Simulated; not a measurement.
**One elementary step**

Start structure (C$_{2}$H$_{10}$OSi, singlet), relaxed at PBE0-D4/def2-TZVP:

```json
{"atom": "Si1", "x (Å)": "-1.1699", "y (Å)": "0.5559", "z (Å)": "-1.1063"}
{"atom": "H2", "x (Å)": "-0.5316", "y (Å)": "1.8186", "z (Å)": "-0.6313"}
{"atom": "H3", "x (Å)": "-0.1072", "y (Å)": "-0.2956", "z (Å)": "-1.7061"}
{"atom": "H4", "x (Å)": "-2.1164", "y (Å)": "0.9307", "z (Å)": "-2.1938"}
{"atom": "C5", "x (Å)": "-2.0540", "y (Å)": "-0.3196", "z (Å)": "0.2838"}
{"atom": "H6", "x (Å)": "1.1867", "y (Å)": "1.0804", "z (Å)": "0.7605"}
{"atom": "O7", "x (Å)": "1.2402", "y (Å)": "0.1951", "z (Å)": "1.1285"}
{"atom": "C8", "x (Å)": "2.3417", "y (Å)": "-0.4681", "z (Å)": "0.5482"}
{"atom": "H9", "x (Å)": "-1.3388", "y (Å)": "-0.5694", "z (Å)": "1.0695"}
{"atom": "H10", "x (Å)": "-2.8358", "y (Å)": "0.3138", "z (Å)": "0.7086"}
{"atom": "H11", "x (Å)": "-2.5202", "y (Å)": "-1.2405", "z (Å)": "-0.0736"}
{"atom": "H12", "x (Å)": "2.2424", "y (Å)": "-0.5608", "z (Å)": "-0.5397"}
{"atom": "H13", "x (Å)": "3.2910", "y (Å)": "0.0305", "z (Å)": "0.7767"}
{"atom": "H14", "x (Å)": "2.3723", "y (Å)": "-1.4709", "z (Å)": "0.9751"}
```

The step: CH₆Si ([CH3][SiH3]) + CH₄O ([CH3][OH]) → C₂H₈OSi (CO[SiH2]C) + H₂; bonds formed: Si1–O7, H2–H6; bonds broken: Si1–H2, H6–O7. Program: an electronic-structure code. Basis: def2-TZVPP and def2-QZVPP. Cores are frozen in the correlated methods. Extrapolation: Hartree–Fock as exp(−7.88 √X), correlation as X^−2.97. Energies below are by CCSD(T) at an estimated basis limit (MP2 extrapolated from triple and quadruple zeta, plus CCSD(T) − MP2 in triple zeta).

What are the electronic barrier and the energy of the step, from the start structure to the end structure? (To be estimated.)

The calculation gives: Barrier 1.630 eV; step energy -0.706 eV (downhill); reverse barrier, their difference, 2.336 eV. Barrier and step energy count from the start structure, the reverse barrier from the end structure.

The saddle point: One imaginary mode of 1104i cm⁻¹.
```json
{"pair": "Si1–O7", "start (Å)": "3.31", "saddle (Å)": "1.86", "end (Å)": "1.65"}
{"pair": "H2–H6", "start (Å)": "2.33", "saddle (Å)": "1.17", "end (Å)": "0.75"}
{"pair": "Si1–H2", "start (Å)": "1.49", "saddle (Å)": "1.77", "end (Å)": "4.49"}
{"pair": "H6–O7", "start (Å)": "0.96", "saddle (Å)": "1.10", "end (Å)": "2.51"}
```

Zero-point energy (harmonic, PBE0-D4): ZPE is 3.090 eV at the start and 2.996 eV at the saddle, so the barrier goes from 1.630 to 1.536 eV.

T1 diagnostic: at most 0.012.

Labels in which every atom is bracketed show which atoms are joined, not bond orders.

For scale, one of the runs: CCSD(T)/def2-TZVPP, 275 basis functions, launched by `dft run in.yaml --threads 8 --pin off --events-out ev --progress --plain --max-ram 19148MiB`. Time: 32 s of wall clock on 8 CPU threads of an AMD EPYC 9R45; the host was shared. Peak host memory: 7.5 GiB.
